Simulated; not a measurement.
Basis sets compared for cis-Mn(CN)2(en)2 (C6H16MnN6). Total charge 0; doublet. Geometry PBE-D4/def2-SVP. The program on 2 threads of AMD EPYC 7R13 on a shared host and a share (18 GiB) of an NVIDIA H100 80GB HBM3; times are rough, and most runs start from earlier orbitals.

```xyz
29

C     0.9154    1.4446   -1.7037
C     2.3930   -0.3173    0.0128
C    -1.8283   -0.0611   -1.9192
C    -1.1474   -1.4226   -1.9933
C     0.2570    1.1191    2.4487
C     0.5677   -0.3686    2.5635
Mn    0.5773    0.1967   -0.2951
N     0.8842    2.1682   -2.6480
N     3.4377   -0.6957    0.4389
N    -1.4831    0.5760   -0.6223
N     0.2939   -1.2109   -1.7717
N     0.8486    1.6002    1.1878
N     0.0761   -1.0552    1.3412
H    -2.1558    0.2809    0.1069
H    -1.5965    1.5948   -0.7253
H    -2.9257   -0.1587   -2.0757
H    -1.4162    0.5966   -2.7128
H    -1.5327   -2.0906   -1.1909
H    -1.3779   -1.9152   -2.9655
H     0.7331   -0.7721   -2.5966
H     0.7995   -2.0915   -1.6066
H     1.8765    1.6615    1.2628
H     0.5188    2.5408    0.9329
H     0.6308    1.6603    3.3477
H    -0.8432    1.2809    2.4058
H     1.6684   -0.5110    2.5835
H     0.1397   -0.7909    3.4998
H    -0.9154   -1.3264    1.4625
H     0.6047   -1.9326    1.2318
```

Single mean-field runs in def2-TZVP are fitted with def2-universal-jkfit. Another isomer (doublet) lies 0.46 eV lower at PBE0-D4/def2-TZVP; other spin states weren't run for this one.

Binding counts from free atoms (C triplet, Mn sextet, N quartet, H doublet) in the same basis, without a counterpoise term.

| level | functions | energy (Eh) | HOMO (eV) | LUMO (eV) | binding per atom (eV) | wall time |
| --- | --- | --- | --- | --- | --- | --- |
| PBE-D4/def2-SVP | 279 | -1716.3551 | -2.32 | -1.79 | 4.23 | 4.3 s |
| PBE0-D4/def2-SVP | 279 | -1716.3843 | -4.03 | -0.13 | 4.07 | 6 s |

(1) Estimate the rows for PBE-D4/def2-TZVP (with forces), PBE0-D4/def2-TZVP.

Results:

(1) 
```csv
level,functions,energy (Eh),HOMO (eV),LUMO (eV),binding per atom (eV),wall time
PBE-D4/def2-TZVP (with forces),513,-1717.1501,-2.78,-2.29,4.19,4.8 s
PBE0-D4/def2-TZVP,513,-1717.1649,-4.39,-0.55,4.03,7.5 s
```
